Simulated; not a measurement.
Calculated with an electronic-structure code (gas phase, PBE0-D4/def2-TZVP geometries, no zero-point term in ΔE). CCSD(T)/CBS adds triple-zeta CCSD(T) − MP2 to the extrapolated MP2 energy (def2 sets, frozen cores). This one scheme is used for every species. Functionals use def2-TZVPP. Each species was taken in one conformer, which may not be the lowest.

Reaction (formal exchange of groups at a B–P bond): `PBS` + `BOC` → `BOCBS` + PH₃

Task: Is it downhill or uphill in electronic energy at CCSD(T)/CBS, and by how much? (An estimate is asked.)

Result: Computed: Uphill: ΔE = +4.3 kcal/mol.

Task: What do these levels give: ωB97X-V, ωB97M-V, PBE, PBE0, SCS-MP2/def2-TZVPP, CCSD/def2-TZVPP? (An estimate is asked.)

Result: the program gave: ωB97X-V 3.7, ωB97M-V 2.9, PBE 5.6, PBE0 5.3, SCS-MP2/def2-TZVPP 3.9, CCSD/def2-TZVPP 3.5 kcal/mol.

Largest T1 diagnostic among the species: 0.016.

Wall-clock times of runs on species here: PBE0-D4/def2-TZVP vibrational analysis (3 runs), 8.5 s to 2 min each. They ran on 2 to 4 threads of Arm Neoverse V1 or Intel Xeon at 2.5 GHz (where recorded). Some shared hosts; development build.
